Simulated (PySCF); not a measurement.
# [Pt(CN)(CO)3]-: computed shieldings and shifts

[Pt(CN)(CO)3]-, [C4NO3Pt]-, point group C3v.

Geometry:
```
atom   x (Å)   y (Å)   z (Å)
 Pt1  -0.010  -0.010  -0.187
  C2   0.287  -0.009   1.903
  N3   0.449  -0.008   3.059
  C4   1.780  -0.007  -0.925
  O5   2.839  -0.002  -1.378
  C6  -1.004   1.617  -0.521
  O7  -1.598   2.582  -0.730
  C8  -1.008  -1.634  -0.519
  O9  -1.602  -2.599  -0.728
```

Total charge -1.

GIAO calculations in PySCF 2.14.0 with density-fitted response routines on the PBE0-D3(BJ)/def2-SVP structure: isolated species, scalar relativity only through the core potential, equivalent atoms averaged; basis pcSseg-1 (def2-TZVP on Pt).

(1) Give the isotropic shieldings (ppm) with KT2, PBE0.

(2) And the chemical shifts, against references computed in the same way?

(3) Which part of the shielding of O5/O7/O9 depends on the functional?

## Answers

(1) 
```json
{"atoms": "O5/O7/O9", "environment": "oxygen bonded to C", "KT2": "-57.3", "PBE0": "-72.5"}
{"atoms": "N3", "environment": "nitrogen bonded to C", "KT2": "-76.5", "PBE0": "-94.7"}
{"atoms": "C4/C6/C8", "environment": "carbon bonded to O, Pt", "KT2": "-11.5", "PBE0": "-31.6"}
{"atoms": "C2", "environment": "carbon bonded to N, Pt", "KT2": "70.5", "PBE0": "50.1"}
{"atoms": "HOMO–LUMO gap (eV)", "environment": "–", "KT2": "3.70", "PBE0": "5.57"}
```

(2) 
```csv
atoms,"nucleus, reference",KT2,PBE0
O5/O7/O9,"$^{17}$O, H2O",388.0,407.1
N3,"$^{15}$N, NH3",340.8,360.4
C4/C6/C8,"$^{13}$C, TMS",194.7,216.1
C2,"$^{13}$C, TMS",112.7,134.3
```

(3) Diamagnetic: KT2 405, PBE0 403 ppm; paramagnetic: KT2 -462, PBE0 -475 ppm. The diamagnetic part, set mainly by inner electrons, hardly moves; the paramagnetic part goes with low-lying magnetically allowed excitations and carries the spread.

Pt is described by an effective core potential, so it has no shielding of its own here; spin–orbit effects on the atoms bonded to it, which can be large, are absent, and the values of these neighbours are rough. Unscaled 17O shifts of doubly bonded oxygen tend to come out too high, by tens of ppm or more. Experimental scales use liquid or dissolved standards, which lie at an offset from isolated NH3 (liquid NH3: subtract about 20 ppm) and H2O (liquid H2O: subtract about 36 ppm). Unscaled 15N shifts of sp2 nitrogen come out 20 to 40 ppm too high even then.

Wall times with 9 atoms in the input: KT2/pcSseg-1 Pt:def2-TZVP NMR shielding, 90 s; PBE0/pcSseg-1 Pt:def2-TZVP NMR shielding, 93 s. They ran on one thread of Intel Xeon at 2.5 GHz. The times give a sense of scale, and aren't a controlled comparison. The hosts were shared with other jobs, which can slow a run.
